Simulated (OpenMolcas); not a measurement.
## A ladder of methods for CH6FNSi (SMILES NC(F)[SiH3])

The species is CH6FNSi (10 atoms), meant as a singlet with charge 0. SMILES: `NC(F)[SiH3]`. Geometry: relaxed at PBE0-D4/def2-TZVP. This is one conformer, not always the lowest.

Each level gives the HOMO–LUMO gap (eV). The values are calculated.

```csv
level,kind,program,value (eV)
BLYP/cc-pVDZ,GGA,OpenMolcas,6.29
revPBE/cc-pVDZ,GGA,OpenMolcas,6.41
M06-L/cc-pVDZ,meta-GGA,OpenMolcas,7.38
TPSS/cc-pVDZ,meta-GGA,OpenMolcas,6.69
r2SCAN/cc-pVDZ,meta-GGA,OpenMolcas,7.12
BHLYP/cc-pVDZ,global hybrid,OpenMolcas,11.09
PBE0/cc-pVDZ,global hybrid,OpenMolcas,8.78
B2PLYP/cc-pVDZ,double hybrid,OpenMolcas,11.36
```

The values span 6.29 to 11.36 eV. Orbital gaps aren't excitation energies, and those of double hybrids come from the SCF part alone; they tend to grow with the share of exact exchange.

Timing: 8 timed runs behind this (inputs of 10 atoms) took 57 s to 1.8 min of wall time each (median 88 s), on one thread of AMD EPYC 7R43 (Zen 3). Launch command of the longest: `pymolcas mol.inp > mol.log`. The hosts were shared with other jobs.
